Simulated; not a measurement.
Geometry optimisation, DFT PBE-D3(BJ), scalar-relativistic, plane waves, PAW.

Input:

```yaml
crystal:
  lattice:
    - [7.398, 0.0, 0.0]
    - [-3.699, 6.406856, 0.0]
    - [0.0, 0.0, 13.0]
  atoms:
    - { symbol: C, position: [0.0, 0.0, 0.0769231] }
    - { symbol: C, position: [0.2222222, 0.1111111, 0.0769231] }
    - { symbol: C, position: [0.0, 0.3333333, 0.0769231] }
    - { symbol: C, position: [0.2222222, 0.4444444, 0.0769231] }
    - { symbol: C, position: [0.0, 0.6666667, 0.0769231] }
    - { symbol: C, position: [0.2222222, 0.7777778, 0.0769231] }
    - { symbol: C, position: [0.3333333, 0.0, 0.0769231] }
    - { symbol: C, position: [0.5555556, 0.1111111, 0.0769231] }
    - { symbol: C, position: [0.3333333, 0.3333333, 0.0769231] }
    - { symbol: C, position: [0.5555556, 0.4444444, 0.0769231] }
    - { symbol: C, position: [0.3333333, 0.6666667, 0.0769231] }
    - { symbol: C, position: [0.5555556, 0.7777778, 0.0769231] }
    - { symbol: C, position: [0.6666667, 0.0, 0.0769231] }
    - { symbol: C, position: [0.8888889, 0.1111111, 0.0769231] }
    - { symbol: C, position: [0.6666667, 0.3333333, 0.0769231] }
    - { symbol: C, position: [0.8888889, 0.4444444, 0.0769231] }
    - { symbol: C, position: [0.6666667, 0.6666667, 0.0769231] }
    - { symbol: C, position: [0.8888889, 0.7777778, 0.0769231] }
    - { symbol: "N", position: [0.3901166, 0.0814155, 0.2353846] }
    - { symbol: "N", position: [0.5639301, 0.129521, 0.2430769] }
basis:
  ecutwfc: 420.0
kpoints:
  mp_grid: { grid: [2, 2, 1] }
hamiltonian:
  xc: pbe
  dispersion: d3bj
scf:
  occupations: { method: gaussian, width: 0.05 }
  lower_state_search: "off"
relax:
  f_tol: 0.03
  max_steps: 60
  adjacent_minimum: "off"
output:
  write_density: true
  write_potential: true
  elf: true
  volumetric_format: npy
```

Launched with:

```bash
$ dft run input.yaml --threads 1 --pin off --max-ram 3072MiB --backend cpu --events-out ev --progress --plain --runs-dir out
```

Problem. Where does it end, and by what steps?

Solution. The forces met the threshold. The force dipped under the threshold on the way, but the program's further checks kept it going. Limits of this set-up: slab without dipole correction. After 21 steps the energy has fallen by 2.017 eV; N20 moved furthest, 1.45 Å.

```
step  energy less start (eV)  largest force component (eV/Å)  accepted
   0                  0.0000                           4.633       yes
   1                 -1.1521                           1.804       yes
   2                 -1.6472                           1.164       yes
   3                 -1.8513                           0.376       yes
   4                 -1.9519                           0.192       yes
   5                 -2.0000                           0.070       yes
   6                 -1.9350                           1.459        no
   7                 -2.0081                           0.052       yes
   8                 -2.0120                           0.073       yes
   9                 -2.0126                           0.345       yes
  10                 -2.0094                           0.173        no
  11                 -2.0134                           0.064       yes
  12                 -2.0138                           0.016       yes
  13                 -2.0147                           0.094       yes
  14                 -2.0140                           0.603        no
  15                 -2.0155                           0.115       yes
  16                 -2.0162                           0.133       yes
  17                 -2.0169                           0.070       yes
  18                 -2.0172                           0.040       yes
  19                 -2.0173                           0.067       yes
  20                 -2.0173                           0.030       yes
  21                 -2.0173                           0.030       yes
```

```xyz
20
Lattice="7.3980 0.0000 0.0000 -3.6990 6.4069 0.0000 0.0000 0.0000 13.0000" Properties=species:S:1:pos:R:3
C 0.062 -0.076 0.885
C 1.307 0.641 0.881
C -1.171 2.060 0.886
C 0.074 2.777 0.885
C -2.404 4.195 0.886
C -1.159 4.912 0.885
C 2.528 -0.076 0.881
C 3.773 0.641 0.881
C 1.295 2.060 0.881
C 2.540 2.777 0.881
C 0.062 4.195 0.886
C 1.307 4.912 0.886
C 4.994 -0.076 0.885
C 6.239 0.641 0.886
C 3.761 2.060 0.882
C 5.006 2.777 0.885
C 2.528 4.195 0.885
C 3.773 4.912 0.886
N 2.053 1.050 4.153
N 2.996 1.621 4.158
```

Whether the end is a true minimum wasn't checked by a vibrational analysis.

Time of the run: 2 min on 1 thread of Intel(R) Xeon(R) Platinum 8488C (Sapphire Rapids) (shared host), peak memory 0.76 GiB.
